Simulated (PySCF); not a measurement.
## Correlation energy of At⁺ (astatine, charge +1)

[Xe] 4f14 5d10 6s2 6p4, high-spin 3P determinant. Calculation: PySCF 2.14, in x2c-TZVPPall (11s7p6d3f, 83 functions); the spin-free X2C one-electron Hamiltonian (Gaussian nucleus). Frozen: [Kr] 4d10 4f14; 24 electrons correlated.

```csv
level,correlation energy (mhartree)
CCSD,-539.95
(T),-9.30
CCSD(T),-549.25
```

Diagnostics: T1 = 0.0049, D1 = 0.0259, largest double amplitude 0.039.

Question: Is a single reference adequate?

Answer: Yes, within this model without spin-orbit coupling: T1 lies below 0.03 and no double amplitude reaches 0.07.

This basis was not built for core-valence correlation, so the inner-shell part is incomplete.

Spin-orbit coupling is strong in this species, so the high-spin LS determinant is a model state.
